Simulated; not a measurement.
Consider the formal exchange of groups at the Si–O bond: `[CH3][In]([F])[O][SiH3]` + `C#CC` → `C#C[SiH3]` + `C[O][In]([CH3])[F]`.

Isolated molecules relaxed with PBE0-D4/def2-TZVP; ΔE leaves out vibrations. CBS: MP2 limit from def2 TZ/QZ plus the TZ coupled-cluster correction, frozen cores. This one scheme is used for every species. DFT in def2-TZVPP. def2 core potentials past Kr. For In outer-core shells are correlated without core-valence functions, which leaves a few kJ/mol of doubt a bond. Each species was taken in one conformer, which may not be the lowest.

`[CH3][In]([F])[O][SiH3]`:

```xyz
11

C     0.106    1.960   -1.179
In    0.206   -0.155   -1.264
F     0.519   -1.159   -2.901
O     0.021   -1.497    0.167
Si   -0.216   -1.521    1.775
H     0.470    2.301   -0.212
H     0.708    2.378   -1.984
H    -0.933    2.266   -1.304
H    -1.490   -2.216    2.109
H     0.903   -2.222    2.460
H    -0.295   -0.134    2.333
```

`C#CC`:

Cartesian coordinates in Å:
```
C -0.493 1.260 1.030
C -0.145 0.371 0.303
C 0.275 -0.703 -0.575
H -0.801 2.048 1.675
H -0.300 -1.612 -0.382
H 0.131 -0.428 -1.623
H 1.332 -0.935 -0.428
```

`C#C[SiH3]`:

Cartesian coordinates in Å:
```
C -0.098 -1.958 0.044
C -0.038 -0.754 0.017
Si 0.053 1.066 -0.024
H -0.152 -3.022 0.068
H 0.697 1.553 1.220
H 0.854 1.491 -1.198
H -1.317 1.624 -0.127
```

`C[O][In]([CH3])[F]`:

Cartesian coordinates in Å:
```
C 0.724 -1.872 -1.341
O 0.739 -0.494 -1.047
In -0.292 0.283 0.436
C -0.505 2.262 1.154
F -1.234 -1.215 1.290
H 0.087 -2.455 -0.666
H 1.742 -2.274 -1.279
H 0.364 -2.027 -2.365
H 0.479 2.682 1.359
H -1.102 2.243 2.063
H -1.001 2.868 0.396
```

CCSD(T)/CBS gives +148.2 kJ/mol.

Question: Another level gave +149.2 kJ/mol. Which?
A. PBE-D4/def2-TZVPP
B. CAM-B3LYP-D4/def2-TZVPP
C. PBE0/def2-TZVPP
D. BHLYP/def2-TZVPP

Answer: B. CAM-B3LYP-D4 149.2, PBE0 144.5, PBE-D4 134.6, BHLYP 153.7 kJ/mol.

Largest T1 diagnostic among the species: 0.016.

From r2SCAN to r2SCAN0 (25 % exact exchange), in def2-TZVPP and without D4, ΔE moves by +7.1 kJ/mol. In def2-TZVPP, CCSD(T) changes the Hartree–Fock value by −14.9 kJ/mol (the triples alone add −3.3 kJ/mol) and MP2 changes it by −7.9 kJ/mol. Leaving LDA and LC-ωPBE aside and taking each functional with its dispersion term where it has one, the values, not all of them listed here, spread over 22.8 kJ/mol, from revPBE-D4 to BHLYP-D4. LDA lies +5.8 kJ/mol from PBE without D4.

CCSD(T)/CBS has its own doubt, a few kJ/mol and more with outer-core shells, so smaller differences from it don't rank the levels.

Wall times of runs on species here (7 to 11 atoms): revPBE-D4/def2-TZVPP single point (4 runs), 0.6 to 6 s each on 2 to 4 threads; BHLYP-D4/def2-TZVPP single point (4 runs), 0.8 to 12 s each on 2 to 4 threads; CAM-B3LYP-D4/def2-TZVPP single point (4 runs), 0.85 to 17 s each on 2 to 4 threads; LC-wPBE/def2-TZVPP single point (3 runs), 0.75 to 8 s each on 2 to 4 threads; CCSD(T)/def2-TZVPP single point (4 runs), 6.5 s to 5.6 min each on 2 to 4 threads, plus one NVIDIA H100 GPU for one of the runs; PBE0-D4/def2-TZVP vibrational analysis (4 runs), 21 s to 3.1 min each on 2 to 4 threads, plus one NVIDIA H100 GPU for one of the runs. They ran on Arm Neoverse V1 or Arm Neoverse V2 (where recorded). Some hosts and some GPUs were shared with other jobs. The program was a development build.
